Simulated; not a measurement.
Harmonic frequencies (cm⁻¹) at PBE0-D4/def2-TZVP from the program: 26, 61, 64, 103, 158, 208, 218, 252, 315, 352, 425, 521, 542, 577, 606, 697, 798, 874, 935, 977, 1108, 1136, 1142, 1155, 1161, 1200, 1227, 1302, 1318, 1352, 1387, 1408, 1442, 1456, 1486, 3085, 3090, 3103, 3148.

Each molecule was computed in one conformer, which needn't be the lowest.

(1) Which molecule is it?
A. `FCC(F)(F)OC(F)(F)CF`
B. `FCC(F)(F)OC(F)C(F)F`
C. `CCCOC`
D. `FCC(F)(F)OCC(F)(F)F`

## Answers

(1) B.

Wall-clock times of runs on species here: PBE0-D4/def2-TZVP vibrational analysis (4 runs), 1.8 to 3.7 min each. They ran on 4 threads of AMD EPYC 7R13 or Arm Neoverse V1, plus one NVIDIA H100 GPU for 3 of the runs. Shared hosts and GPUs; development build.
